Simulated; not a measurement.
Computed with an electronic-structure code on PBE0-D4/def2-TZVP structures; ΔE is electronic, products minus reactants. CCSD(T)/CBS is the MP2 limit (def2-TZVPP, def2-QZVPP) plus CCSD(T) − MP2 in def2-TZVPP, frozen cores. DFT in def2-TZVPP. def2 core potentials past Kr. For Sn outer-core shells are correlated without core-valence functions, which leaves a few kJ/mol of doubt a bond. One conformer a species, not always the lowest.

`CS[CH2][SnH3]` + `CCN` → `CC[NH][SnH3]` + `CSC`  (ligand exchange at the Sn–C bond)

`CS[CH2][SnH3]`:

Cartesian coordinates in Å:
```
C -1.999 -0.895 1.031
S -0.302 -1.132 0.488
C 0.065 0.482 -0.187
Sn 2.086 0.521 -0.937
H -2.333 -1.840 1.462
H -2.648 -0.641 0.191
H -2.061 -0.117 1.795
H -0.023 1.258 0.577
H -0.605 0.724 -1.016
H 3.175 0.199 0.335
H 2.263 -0.641 -2.171
H 2.381 2.082 -1.567
```

`CCN`:

```xyz
10

C    -0.645   -0.481   -0.709
C    -0.235    0.351    0.496
N     1.196    0.477    0.720
H    -1.733   -0.530   -0.811
H    -0.271   -1.506   -0.622
H    -0.241   -0.056   -1.633
H    -0.679   -0.072    1.403
H    -0.649    1.360    0.404
H     1.643    0.894   -0.088
H     1.615   -0.437    0.841
```

`CC[NH][SnH3]`:

Cartesian coordinates in Å:
```
C -0.595 1.883 -0.644
C -0.559 0.379 -0.458
N 0.470 -0.006 0.495
Sn 0.918 -1.974 0.691
H -1.350 2.170 -1.382
H 0.378 2.251 -0.975
H -0.843 2.384 0.297
H -1.566 0.027 -0.180
H -0.326 -0.095 -1.419
H 0.317 0.448 1.387
H 2.063 -2.085 1.950
H 1.559 -2.459 -0.813
H -0.467 -2.924 1.052
```

`CSC`:

Cartesian coordinates in Å:
```
C -0.391 0.134 1.306
S -0.947 0.625 -0.329
C 0.358 -0.112 -1.317
H -0.357 -0.953 1.402
H -1.112 0.526 2.023
H 0.592 0.553 1.532
H 0.384 -1.197 -1.193
H 0.140 0.115 -2.361
H 1.333 0.310 -1.063
```

```
         level  ΔE (kcal/mol)
     r2SCAN-D4           -2.2
       ωB97M-V           -1.8
        B2PLYP           -2.5
        r2SCAN           -2.2
          PBE0           -1.3
 HF/def2-TZVPP           -3.5
MP2/def2-TZVPP           -1.6
 MP2/CBS(def2)           -1.7
```

(1) What does CCSD(T)/CBS give? (Estimate.)

Largest T1 diagnostic among the species: 0.012.

Answers

(1) The program gave: -1.9 kcal/mol. The listed levels differ from it by -0.3, 0.1, -0.6, -0.3, 0.6, -1.6, 0.3, 0.2 kcal/mol.

In def2-TZVPP, CCSD(T) changes the Hartree–Fock value by +1.6 kcal/mol (the triples alone add +0.1 kcal/mol) and MP2 changes it by +1.9 kcal/mol.

CCSD(T)/CBS has its own doubt, a few kJ/mol and more with outer-core shells, so smaller differences from it don't rank the levels.

Wall-clock times of runs on species here (9 to 13 atoms): PBE0-D4/def2-TZVPP single point (4 runs), 1.2 to 3.5 s each; r2SCAN-D4/def2-TZVPP single point (4 runs), 2 to 6 s each; wB97M-V/def2-TZVPP single point (4 runs), 4.1 to 14 s each; PBE0-D4/def2-TZVP relaxation (4 runs), 7.5 to 32 s each; PBE0-D4/def2-TZVP vibrational analysis (3 runs), 47 s to 3.5 min each; CCSD(T)/def2-TZVPP single point (4 runs), 19 s to 5.7 min each. They ran on 2 to 4 threads of Arm Neoverse V2 (where recorded). Some hosts were shared, and the program was a development build.
